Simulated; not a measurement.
One change: `C[CH2][InH][OH]` becomes `C[CH2][In]([OH])[Cl]`.

PBE0-D4/def2-TZVP geometries, multiplicity 1. Each molecule was computed in one conformer, which needn't be the lowest.

Elements past krypton have def2 core potentials.

| property | `C[CH2][InH][OH]` |
| --- | --- |
| HOMO energy (B3LYP/def2-TZVPP) / eV | -7.11 |
| HOMO–LUMO gap (PBE0/def2-TZVPP) / eV | 6.20 |
| LUMO energy (B3LYP/def2-TZVPP) / eV | -1.39 |
| zero-point energy (PBE0-D4/def2-TZVP) / kJ/mol | 219.0 |
| LUMO energy (ωB97M-V/def2-TZVPP) / eV | 0.27 |
| HOMO–LUMO gap (PBE/def2-TZVPP) / eV | 4.29 |

Task: Give the same properties after the change, and the shifts. (An estimate is asked.)

Result: Computed: 
| property | `C[CH2][In]([OH])[Cl]` | shift |
| --- | --- | --- |
| HOMO energy (B3LYP/def2-TZVPP) / eV | -7.67 | -0.56 |
| HOMO–LUMO gap (PBE0/def2-TZVPP) / eV | 6.61 | 0.41 |
| LUMO energy (B3LYP/def2-TZVPP) / eV | -1.60 | -0.21 |
| zero-point energy (PBE0-D4/def2-TZVP) / kJ/mol | 206.9 | -12.1 |
| LUMO energy (ωB97M-V/def2-TZVPP) / eV | 0.41 | 0.14 |
| HOMO–LUMO gap (PBE/def2-TZVPP) / eV | 4.50 | 0.21 |

With PBE0 the HOMO falls by 0.59 eV and the LUMO falls by 0.17 eV, so the gap widens by about 0.42 eV. PBE moves the HOMO by -0.55 eV and ωB97M-V by -0.56 eV.

B3LYP here is the variant with VWN-RPA as its local correlation; programs differ in this.

Wall times of runs on species here (11 atoms): PBE0-D4/def2-TZVPP single point (2 runs), 2.8 to 4.9 s each; B97M-V/def2-TZVPP single point (2 runs), 4.5 to 9.5 s each; PBE0-D4/def2-TZVP relaxation (2 runs), 68 s to 2.6 min each; PBE0-D4/def2-TZVP vibrational analysis (2 runs), 89 s to 3.3 min each. They ran on 4 threads of AMD EPYC 7B13 or Intel Xeon Platinum 8559C. The hosts were shared, and the program was a development build.
